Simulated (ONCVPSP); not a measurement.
## Building the ONCV potential for Be (PBE, scalar-relativistic).

| Quantity | Value |
| --- | --- |
| Element | beryllium (Be) |
| Generator | ONCVPSP 4.0.1 |
| Type | optimised norm-conserving Vanderbilt (ONCV) |
| Functional | PBE |
| Relativity | scalar-relativistic |
| Frozen core | [He] |
| Valence charge | 2 |
| Reference configuration | 2s2 |
| Partial waves | 2s: rc 1.80 bohr, ncon 4, nbas 8, qcut 3.6 1/bohr, 2 projectors, debl 2.1 Ha; p scattering state at 0.1 Ha: rc 1.60 bohr, ncon 4, nbas 7, qcut 5.6 1/bohr, 2 projectors, debl 3 Ha |
| Local potential | polynomial inside 1.60 bohr (lpopt 5, dvloc0 4 Ha) |
| Core correction | Teter function, fcfact 2, rcfact 1.8 |

In the p channel the program set the typed energies aside and used 0.050, 3.050 Ha.

Results:

- Cutoffs needed: 5.5 Ha and 15 Ha (the cutoffs (Ha) at which the residual kinetic energy of the hardest occupied pseudo-wave falls to 1 and 0.1 mHa per electron) The cutoffs count occupied waves only; projector 2 of the p channel, the hardest unoccupied one, needs 21 Ha at the loose tolerance.
- Ghost test: no bound ghost flagged; no localised positive-energy state flagged
- Largest excitation error: +9.1 meV (all-electron minus pseudo) for 2s0 2p2, out of 4 test configurations
- rms error of d²Exc/dni dnj: 1.62 mHa without and 0.93 mHa with the model core

Generation and tests took about 2.2 s on one core of a shared server CPU.
